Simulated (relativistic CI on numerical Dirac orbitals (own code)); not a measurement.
**Line list: Forbidden lines, Ac50+**

Method of calculation: Dirac-Coulomb-Breit CI, KLI orbitals optimised for each configuration, model QED (radiative potential, 1s self-energy scaled to tabulated hydrogen-like ionisation energies), unscaled Slater integrals (own radial code, finite nucleus).

CI space (outside the closed core [Ar] 3d10): 4s²4p⁶4d³, 4s²4p⁶4d²4f, 4s²4p⁵4d⁴, 4s4p⁶4d⁴, 4s4p⁶4d³4f, 4s²4p⁶4d²5s, 4s²4p⁶4d4f5s, 4s²4p⁶4d²5p, 4s²4p⁶4d²5d, 4s²4p⁵4d³5s, 4s²4p⁶4d4f², 4s²4p⁶4f³, 4s4p⁶4d4f³, 4s²4p⁶4f²5s, 4s²4p⁶4f²5p, 4s²4p⁶4d5s², 4s²4p⁶4f5s², 4s4p⁶4d4f5s², 4s²4p⁶5s²5p. Double excitations out of closed p, d and f shells are left out; levels of such configurations are missing from the list, as are those of other unlisted configurations, and high levels can miss mixing partners. These lack a partner that the ground configuration has and come out too high: 4s²4p⁶4d²5d, 4s²4p⁵4d³5s.

```
λ vac (nm)                 Lower                  Upper  Type   A (s⁻¹)  E lower (cm⁻¹)  E upper (cm⁻¹)
    19.391   4s²4p⁶4d³ ⁴F7/2 [8]   4s²4p⁶4d³ ²D5/2 [19]    M1  3.85e+05          762104         1277808
    20.924  4s²4p⁶4d³ ⁴P3/2 [10]   4s²4p⁶4d³ ²D5/2 [19]    M1  7.43e+05          799888         1277808
    21.681  4s²4p⁶4d³ ⁴P5/2 [12]   4s²4p⁶4d³ ²D5/2 [19]    M1  6.44e+05          816572         1277808
    22.144   4s²4p⁶4d³ ²G7/2 [5]   4s²4p⁶4d³ ²F7/2 [15]    M1  2.30e+05          409089          860678
    22.265   4s²4p⁶4d³ ²G7/2 [5]   4s²4p⁶4d³ ²F5/2 [14]    M1  3.21e+05          409089          858229
    22.856   4s²4p⁶4d³ ⁴F5/2 [2]   4s²4p⁶4d³ ⁴P3/2 [10]    M1  5.49e+05          362362          799888
    22.958  4s²4p⁶4d³ ⁴P3/2 [10]   4s²4p⁶4d³ ²P3/2 [18]    M1  8.21e+05          799888         1235458
    23.024   4s²4p⁶4d³ ²D5/2 [7]   4s²4p⁶4d³ ²D3/2 [16]    M1  6.75e+05          507952          942273
    23.200   4s²4p⁶4d³ ⁴P3/2 [3]   4s²4p⁶4d³ ⁴P5/2 [12]    M1  7.38e+05          385531          816572
    23.740   4s²4p⁶4d³ ⁴F7/2 [8]   4s²4p⁶4d³ ²G9/2 [17]    M1  1.19e+06          762104         1183336
    23.905   4s²4p⁶4d³ ²H9/2 [6]  4s²4p⁶4d³ ²H11/2 [13]    M1  4.25e+05          410009          828338
    24.134   4s²4p⁶4d³ ⁴P3/2 [3]   4s²4p⁶4d³ ⁴P3/2 [10]    M1  1.26e+06          385531          799888
    24.722   4s²4p⁶4d³ ⁴P1/2 [4]   4s²4p⁶4d³ ²P1/2 [11]    M1  1.30e+06          408711          813217
    25.016   4s²4p⁶4d³ ⁴F5/2 [2]    4s²4p⁶4d³ ⁴F7/2 [8]    M1  1.50e+06          362362          762104
    25.145   4s²4p⁶4d³ ⁴F9/2 [9]   4s²4p⁶4d³ ²G9/2 [17]    M1  8.43e+05          785646         1183336
    25.938   4s²4p⁶4d³ ⁴F3/2 [1]    4s²4p⁶4d³ ⁴P3/2 [3]    M1  8.33e+05               0          385531
    26.556   4s²4p⁶4d³ ²G7/2 [5]    4s²4p⁶4d³ ⁴F9/2 [9]    M1  3.97e+05          409089          785646
    26.621   4s²4p⁶4d³ ²H9/2 [6]    4s²4p⁶4d³ ⁴F9/2 [9]    M1  6.91e+05          410009          785646
    27.597   4s²4p⁶4d³ ⁴F3/2 [1]    4s²4p⁶4d³ ⁴F5/2 [2]    M1  1.07e+06               0          362362
    28.327   4s²4p⁶4d³ ²G7/2 [5]    4s²4p⁶4d³ ⁴F7/2 [8]    M1  3.51e+05          409089          762104
```

Terms are leading LS components. Brackets give the number of a level in order of energy, since labels repeat. The list gives strong lines, with weight on those to low levels, among the lowest 200 of 2172 levels, so that lines to higher ones, which can be the strongest, are missing. Levels whose partners in the same complex of configurations lie outside the list can be far off, and so can their lines. Rates are taken at the computed energies, electric ones in the length gauge.

At this charge energies of transitions that change n are usually good to better than 1 %, and those within a shell (Δn = 0) to a few per cent.

LS names give the leading component of a level, which can be under half, so a name can repeat, a term be missing and a line seem to break the LS rules.

The run behind this took 1.8 s of wall time on one thread of Intel Xeon Platinum 8375C (Ice Lake). The host was shared with other jobs, which can slow a run.
